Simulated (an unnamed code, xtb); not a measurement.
# Ranking isomers of C3H7FSi

4 gas-phase structures of C3H7FSi, from a drawn sample of its isomers (lower ones may exist). Each was relaxed with GFN2-xTB; where two conformers were screened, the lower at r2SCAN-D4/def2-SVP is listed:

A. `C=C(C)[SiH2]F`, a singlet
B. `C=CC[SiH2]F`, a singlet
C. `F[SiH]1CCC1`, a singlet
D. `F[SiH2]C1CC1`, a singlet

Make a reasoned guess at their ranking by r2SCAN-D4/def2-SVP single-point energy.

Calculated order at r2SCAN-D4/def2-SVP: C (0.0), A (6.7), B (7.8), D (10.0) kcal/mol.

Energies above the lowest of each column, in kcal/mol; the last columns are at PBE0-D3(BJ)/def2-SVP geometries:

```json
{"structure": "C", "GFN2-xTB": "3.4", "HF/STO-3G": "0.0", "r2SCAN-D4/def2-SVP": "0.0", "PBE0-D3(BJ)/def2-SVP": "0.0", "CCSD(T)/def2-SVP + ΔMP2/def2-TZVPP": "0.0"}
{"structure": "A", "GFN2-xTB": "3.9", "HF/STO-3G": "26.8", "r2SCAN-D4/def2-SVP": "6.7", "PBE0-D3(BJ)/def2-SVP": "10.6", "CCSD(T)/def2-SVP + ΔMP2/def2-TZVPP": "5.9"}
{"structure": "B", "GFN2-xTB": "5.1", "HF/STO-3G": "28.2", "r2SCAN-D4/def2-SVP": "7.8", "PBE0-D3(BJ)/def2-SVP": "11.1", "CCSD(T)/def2-SVP + ΔMP2/def2-TZVPP": "5.9"}
{"structure": "D", "GFN2-xTB": "0.0", "HF/STO-3G": "22.4", "r2SCAN-D4/def2-SVP": "10.0", "PBE0-D3(BJ)/def2-SVP": "11.8", "CCSD(T)/def2-SVP + ΔMP2/def2-TZVPP": "11.6"}
```

CCSD(T)/def2-SVP + ΔMP2/def2-TZVPP puts C lowest; GFN2-xTB picks D. Flexible structures stand in one conformer each, not always the lowest. ΔMP2 is the change of the MP2 energy from the smaller to the larger basis.

Over these structures GFN2-xTB departs from r2SCAN-D4/def2-SVP by 3.5 kcal/mol on average once a common shift is removed. The r2SCAN-D4/def2-SVP energy: about 2.2 s on a shared host (unnamed code).

Hardware for the timed runs behind this: 2 threads of Arm Neoverse V1. The machines were shared, and the unnamed code was a development build.
